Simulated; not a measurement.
Reactions of `FBOC[SiH3]`.

Calculated with an electronic-structure code (gas phase, PBE0-D4/def2-TZVP geometries, no zero-point term in ΔE). CCSD(T)/CBS is the MP2 limit (def2-TZVPP, def2-QZVPP) plus CCSD(T) − MP2 in def2-TZVPP, frozen cores. This one scheme is used for every species. DFT in def2-TZVPP. def2 core potentials past Kr. For Cd, Ge, Se outer-core shells are correlated without core-valence functions, which leaves a few kJ/mol of doubt a bond. Scalar relativity is left out up to krypton. One conformer a species, not always the lowest.

```
                                                           reaction  ωB97M-V (kJ/mol)  B2PLYP (kJ/mol)  r2SCAN-D4 (kJ/mol)  PBE-D4 (kJ/mol)
             `FBOC[SiH3]` + `N[SiH2]F` → `N[SiH](F)C[SiH3]` + `OBF`              -127             -119                -127             -123
      `FBOC[SiH3]` + `C[O][Cd][OH]` → `[OH][Cd][O][SiH3]` + `CCOBF`              -201             -203                -196             -179
`FBOC[SiH3]` + `C=C[Si](N)(O)Cl` → `C=C[Si](N)(Cl)O[SiH3]` + `COBF`              -123             -127                -122             -109
                                `FBOC[SiH3]` + H₂S → `FBOCS` + SiH₄                26               24                  25               23
                      `FBOC[SiH3]` + `NCBF` → `FBBF` + `NCOC[SiH3]`               249              247                 251              238
     `FBOC[SiH3]` + `[NH2][Ge][OH]` → `[NH2][Ge][O][SiH3]` + `COBF`              -120             -127                -121             -108
        `FBOC[SiH3]` + `O=C(O)[SeH]` → `O=C([SeH])O[SiH3]` + `COBF`               -95             -100                 -93              -83
    `FBOC[SiH3]` + `O[SiH2][AlH2]` → `[AlH2][SiH2]O[SiH3]` + `COBF`              -118             -124                -118             -105
                        `FBOC[SiH3]` + `CBS` → `CBS[SiH3]` + `COBF`               -65              -67                 -68              -66
                        `FBOC[SiH3]` + `FCS` → `FCS[SiH3]` + `COBF`               -68              -70                 -72              -70
```

(1) Give the CCSD(T)/CBS values in the same order. (Estimate.)

Largest T1 diagnostic: 0.017, for `C[O][Cd][OH]`.

## Answers

(1) The calculation gave: -127, -205, -125, 27, 246, -124, -98, -120, -68, -70 kJ/mol.

Wall-clock times of runs on species here (3 to 15 atoms): PBE-D4/def2-TZVPP single point (26 runs), 0.2 to 6 s each on 2 to 4 threads, plus one NVIDIA H100 GPU for 2 of the runs; B97M-V/def2-TZVPP single point (19 runs), 0.55 to 18 s each on 2 to 4 threads; MP2/def2-QZVPP single point (23 runs), 4.1 to 38 s each on 2 to 4 threads, plus one NVIDIA H100 GPU for 2 of the runs; PBE0-D4/def2-TZVP vibrational analysis (19 runs), 2.9 s to 5.4 min each on 2 to 4 threads. They ran on various AMD EPYC, Arm Neoverse and Intel Xeon processors (where recorded). Some hosts and some GPUs were shared with other jobs. The program was a development build.
